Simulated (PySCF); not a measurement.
Geometry:
| atom | x (Å) | y (Å) | z (Å) |
| --- | --- | --- | --- |
| Cu1 | 0.003 | 0.011 | 0.000 |
| C2 | 0.004 | 0.011 | 1.926 |
| O3 | -0.001 | 0.012 | 3.043 |
| C4 | -0.001 | -0.009 | -1.926 |
| O5 | -0.005 | -0.025 | -3.043 |

Total charge +1.

Geometry: PBE0-D3(BJ)/def2-SVP; GIAO absolute shieldings from PySCF 2.14.0 with density-fitted response routines, gas phase, non-relativistic, averaged over equivalent atoms.

At PBE/pcSseg-1 (pcSseg-2 on Cu) (141 basis functions, 16 s wall time on 1 thread of an Arm Neoverse V1, shared host):
```tsv
atoms	σ (ppm)
Cu1	1170.7
C2/C4	18.4
O3/O5	-73.7
```

Problem. Predict the values at PBE0/pcSseg-1 (pcSseg-2 on Cu) on the same geometry.

Solution. 
```json
{"atoms": "Cu1", "σ at PBE0/pcSseg-1 (pcSseg-2 on Cu)": "1390.1", "change": "+219.4"}
{"atoms": "C2/C4", "σ at PBE0/pcSseg-1 (pcSseg-2 on Cu)": "12.9", "change": "-5.5"}
{"atoms": "O3/O5", "σ at PBE0/pcSseg-1 (pcSseg-2 on Cu)": "-84.6", "change": "-10.9"}
```

The largest change is at Cu1 (Cu bonded to 2 C). Cost: 141 basis functions, 14 s wall time on 1 thread of an Arm Neoverse V1, shared host.
